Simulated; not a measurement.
```yaml
crystal:
  periodic: [false, false, false]
  atoms:
    - {symbol: Rh, position_ang: [0.047435, -0.011108, -0.899051]}
    - {symbol: C, position_ang: [-1.209651, -0.023951, 1.127791]}
    - {symbol: Cl, position_ang: [-3.021239, -0.074621, 1.254481]}
    - {symbol: C, position_ang: [-0.379120, 1.245866, 1.157800]}
    - {symbol: C, position_ang: [1.046385, 0.810248, 1.125639]}
    - {symbol: C, position_ang: [1.091380, -0.716132, 1.136504]}
    - {symbol: C, position_ang: [-0.306558, -1.238789, 1.186498]}
    - {symbol: H, position_ang: [-0.790736, 2.318890, 1.184255]}
    - {symbol: H, position_ang: [1.963585, 1.506458, 1.122099]}
    - {symbol: H, position_ang: [2.048916, -1.355824, 1.147821]}
    - {symbol: H, position_ang: [-0.651238, -2.334025, 1.240463]}
    - {symbol: C, position_ang: [1.422484, -0.033109, -2.275271]}
    - {symbol: O, position_ang: [2.297063, -0.047426, -3.127495]}
    - {symbol: C, position_ang: [-1.338098, -0.019933, -2.269399]}
    - {symbol: O, position_ang: [-2.220597, -0.026514, -3.112137]}
basis:
  gaussian: {orbitals: def2-TZVPP, final_grid: {core_spheres: 8, valence_spheres: 7, degree: 23}}
total_charge: -1
magnetization: {spin_polarized: true, initial_magnetization: 1}
hamiltonian: {xc: {name: wPBEh}}
```

```sh
$ dft run in.yaml --threads 4 --pin off --events-out ev --progress --plain --max-ram 9574MiB
```

It prints (some lines left out):

```
Functional definition: wPBEh
2504 factors; their error is unknown
153 factors; integrals over basis functions are off by at most 2.9e-7 eV
mean field evaluation 1: about -26929.7510 eV, gradient 4.4e1 eV
mean field evaluation 2: about -26877.5356 eV, gradient 1.2e2 eV
mean field evaluation 4: about -26937.7980 eV, gradient 1.5e1 eV
mean field evaluation 8: about -26938.6555 eV, gradient 6.0e-1 eV
mean field evaluation 16: about -26938.7486 eV, gradient 2.8e-2 eV
mean field -26938.74864714 eV, -989.9807530429 hartree, gradient 6.7e-5 eV, S^2 0.760543; 0 other end points of the search recorded, 0 dependent functions left out
reference -26938.74871293 eV, -989.9807554603 hartree; 49, 48 occupied and 384, 385 virtual orbitals, 2504 factors
Total energy: -26938.74871293 eV, -989.9807554603 hartree
```

Run time 44 s (4 threads of Arm Neoverse V1 on a shared host), peak host memory 2 GiB.

In the def2 sets Rh takes a core potential; there is no spin–orbit coupling. The highest occupied level of an anion often lies above zero with these methods, and sets without diffuse functions describe the outer electron poorly.
